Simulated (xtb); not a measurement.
xtb input:

```bash
xtb mol.xyz --gfnff --opt tight --chrg 0 --uhf 1
```
mol.xyz:
```
3

Si    -0.01469801    -0.50408292    -0.01115471
O     -0.14847962     1.01906834     0.01640263
H      1.39360918    -1.09538579     0.02494486
```

Q: Which total energy does the run end on?

A: -0.28602 Eh (GFN-FF).
